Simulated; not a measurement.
Input (SVWN5/def2-TZVPD):

Input:
```yaml
crystal:
  periodic: [false, false, false]
  atoms:
    - {symbol: C, position_ang: [-1.31753073, -0.32771915, 1.26374725]}
    - {symbol: C, position_ang: [-0.71150270, -0.33924838, -0.14471000]}
    - {symbol: C, position_ang: [-1.03861339, 0.97669029, -0.85773641]}
    - {symbol: C, position_ang: [-1.30574657, -1.50877475, -0.93769083]}
    - {symbol: C, position_ang: [0.82475514, -0.53925964, -0.07753301]}
    - {symbol: C, position_ang: [1.57711432, 0.49650175, 0.69767062]}
    - {symbol: C, position_ang: [2.45644224, 1.34435226, 0.17897676]}
    - {symbol: H, position_ang: [-1.06076117, -1.23848432, 1.81041309]}
    - {symbol: H, position_ang: [-0.96846053, 0.52651881, 1.84553415]}
    - {symbol: H, position_ang: [-2.40660361, -0.26631635, 1.21015942]}
    - {symbol: H, position_ang: [-2.11943577, 1.11597146, -0.93090316]}
    - {symbol: H, position_ang: [-0.62075403, 1.83110797, -0.32411697]}
    - {symbol: H, position_ang: [-0.62963412, 0.98410330, -1.87091331]}
    - {symbol: H, position_ang: [-2.38948788, -1.40690296, -1.02739392]}
    - {symbol: H, position_ang: [-1.09751038, -2.46259472, -0.44723040]}
    - {symbol: H, position_ang: [-0.88830482, -1.55129795, -1.94633611]}
    - {symbol: H, position_ang: [1.01272140, -1.52265989, 0.36879521]}
    - {symbol: H, position_ang: [1.21395547, -0.57662264, -1.09902698]}
    - {symbol: H, position_ang: [1.37835108, 0.54158503, 1.76463200]}
    - {symbol: H, position_ang: [2.97460036, 2.07272475, 0.78971196]}
    - {symbol: H, position_ang: [2.69181408, 1.33761323, -0.87967152]}
basis:
  gaussian:
    orbitals: def2-TZVPD
hamiltonian:
  xc: {name: SVWN5}
magnetization: {spin_polarized: true, initial_magnetization: 2}
```

End of the output:

```
integrals: 0.48 GiB planned
1932 factors; their error is unknown
0.29 GiB of the device are held for the grids
2.92 GiB of device memory are held for the factors and their scratch space
mean field: 3.88 GiB planned
mean field evaluation 1: about -7385.1212 eV, gradient 7.8e1 eV
mean field evaluation 2: about -7282.2213 eV, gradient 1.6e2 eV
mean field evaluation 4: about -7412.4841 eV, gradient 2.0e1 eV
mean field evaluation 8: about -7414.4596 eV, gradient 2.7e-1 eV
mean field evaluation 16: about -7414.3815 eV, gradient 1.7e-3 eV
mean field -7414.38148190 eV, -272.4734938115 hartree, gradient 6.5e-5 eV, S^2 2.003755; 2 other end points of the search recorded, 0 dependent functions left out
reference -7414.38154444 eV, -272.4734961100 hartree; 29, 27 occupied and 356, 358 virtual orbitals, 1932 factors
Total energy: -7414.38154444 eV, -272.4734961100 hartree
```

This state (charge 0, triplet) is run at the relaxed geometry of the species with charge 0 and multiplicity 1, and is a spin state other than that species' own.
